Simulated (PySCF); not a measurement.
## 29Si chemical shifts

Equivalent nuclei averaged, no relativistic terms, a single conformation, in vacuum. Shieldings: GIAO PBE0/pcSseg-1; structure optimised with GFN2-xTB; PySCF 2.14.0 with density-fitted response routines.

Shieldings were converted by a linear fit to measured shifts: 29Si: δ = 279.94 − 0.822σ (rms 8.9 ppm, 72 shifts, 25.8 ppm with the 6 outliers that the fit left out vs TMS, solution or neat liquid). A few per cent of atoms miss by over 2 rms, more outside the fitted compound classes.

Q: Give the 29Si shifts of `F[C@@]1([SiH3])C[SiH2][Si@@H]1S[SiH3]`, `C/C=C1\[SiH2][C@@H](OCC)[C@@H]1F`, `CC(=O)/C=C(\O[SiH3])C(F)F`, `O=COC1(C(F)F)C[SiH2]C1`, `O=CO[C@@H]1[C@@H](F)C[SiH2][C@@H]1F`, `C=C(CC(=O)O[SiH3])C(F)F`, `O=C[C@@]1(F)O[C@H](F)CC[SiH2]1`.

A: 
```csv
compound,environment,δ (ppm)
[F:1][C@@:2]1([SiH3:3])[CH2:4][SiH2:5][Si@@H:6]1[S:7][SiH3:8],"Si6: silicon bonded to C, S, Si, H, in a 4-membered ring",3.0
[F:1][C@@:2]1([SiH3:3])[CH2:4][SiH2:5][Si@@H:6]1[S:7][SiH3:8],"Si5: silicon bonded to C, Si, 2 H, in a 4-membered ring",-38.7
[F:1][C@@:2]1([SiH3:3])[CH2:4][SiH2:5][Si@@H:6]1[S:7][SiH3:8],"Si8: silicon bonded to S, 3 H",-48.8
[F:1][C@@:2]1([SiH3:3])[CH2:4][SiH2:5][Si@@H:6]1[S:7][SiH3:8],"Si3: silicon bonded to C, 3 H",-61.8
C/C=C1\[SiH2][C@@H](OCC)[C@@H]1F,"silicon bonded to 2 C, 2 H, in a 4-membered ring",-54.7
CC(=O)/C=C(\O[SiH3])C(F)F,"silicon bonded to O, 3 H",-45.7
O=COC1(C(F)F)C[SiH2]C1,"silicon bonded to 2 C, 2 H, in a 4-membered ring",-52.2
O=CO[C@@H]1[C@@H](F)C[SiH2][C@@H]1F,"silicon bonded to 2 C, 2 H, in a 5-membered ring",-40.4
C=C(CC(=O)O[SiH3])C(F)F,"silicon bonded to O, 3 H",-38.5
O=C[C@@]1(F)O[C@H](F)CC[SiH2]1,"silicon bonded to 2 C, 2 H, in a 6-membered ring",-42.9
```

Q: Match the shifts -21.5, -29.7, -38.0, -57.9, -75.3 ppm to `CC/C(=C\[SiH2]CF)C(C)=O`, `ClC[SiH2]CC1(Cl)CC1`, `O=C(O)[C@]1(C(F)F)CC[SiH2]1`, `O=C([SiH3])O[C@@]1(F)C[C@H]1CF`, `C=CCC[SiH2]C(Cl)Cl`.

A: -21.5: O=C(O)[C@]1(C(F)F)CC[SiH2]1 (silicon bonded to 2 C, 2 H, in a 4-membered ring); -29.7: C=CCC[SiH2]C(Cl)Cl (silicon bonded to 2 C, 2 H); -38.0: ClC[SiH2]CC1(Cl)CC1 (silicon bonded to 2 C, 2 H); -57.9: CC/C(=C\[SiH2]CF)C(C)=O (silicon bonded to 2 C, 2 H); -75.3: O=C([SiH3])O[C@@]1(F)C[C@H]1CF (silicon bonded to C, 3 H).

Time and hardware: 12 timed runs behind this (PBE0/pcSseg-1 NMR shielding; inputs of 18 to 23 atoms) took 50 s to 1.8 min of wall time each (median 69 s), on one thread of various Arm Neoverse processors. The hosts were shared with other jobs, which can slow a run.
